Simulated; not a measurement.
Results of a calculation; reference values are marked as such.
Species: Re XLVII. Configuration: [Ar] 3d8 4s1 4f2 (not the ground configuration).

Level of theory: non-relativistic Kohn-Sham, TPSS, spin-unpolarised, spherical densities, point nucleus; meta-GGA in the generalised Kohn-Sham scheme; relativity is left out, which matters for an element this heavy (a radial shooting solver on a logarithmic mesh with Libxc functionals).

Energy parts (hartree):
| part | energy |
|---|---|
| total | -14161.3137 |
| kinetic | 14159.7478 |
| electron-nucleus | -30719.3283 |
| Hartree | 2617.4940 |
| exchange-correlation | -219.2273 |

Orbitals (lengths in bohr, moments of r in powers of bohr; r(90%) holds 90 % of the orbital's charge):
\begin{tabular}{lrrrrr}
orbital & occ. & eigenvalue (hartree) & r(90%) & <r> & <r^2> \\ \hline
1s & 2 & -2502.571 & 0.0359 & 0.02019 & 0.0005446 \\
2s & 2 & -486.9463 & 0.130 & 0.08494 & 0.008450 \\
2p & 6 & -471.1369 & 0.116 & 0.07184 & 0.006244 \\
3s & 2 & -173.5773 & 0.304 & 0.2097 & 0.04999 \\
3p & 6 & -166.5105 & 0.295 & 0.1995 & 0.04584 \\
3d & 8 & -153.9078 & 0.266 & 0.1736 & 0.03493 \\
4s & 1 & -86.77989 & 0.571 & 0.4060 & 0.1849 \\
4p & 0 & -83.67466 & 0.569 & 0.4008 & 0.1814 \\
4d & 0 & -78.38362 & 0.557 & 0.3847 & 0.1690 \\
4f & 2 & -72.31715 & 0.511 & 0.3483 & 0.1362 \\
5s & 0 & -52.24855 & 0.922 & 0.6674 & 0.4977 \\
5f & 0 & -45.42299 & 0.904 & 0.6323 & 0.4550 \\
\end{tabular}

The highest occupied level is 4f at -1967.8 eV. The configuration is held as typed, so some empty levels lie below it. Virial ratio -V/T = 2.00011. Summed over all electrons, <r^2> = 1.167 bohr^2, which gives a Langevin (diamagnetic) susceptibility term of -0.924 x 10^-6 cm^3/mol.

Run time: the run behind this took 0.13 s (wall time) on one thread (processor not recorded).
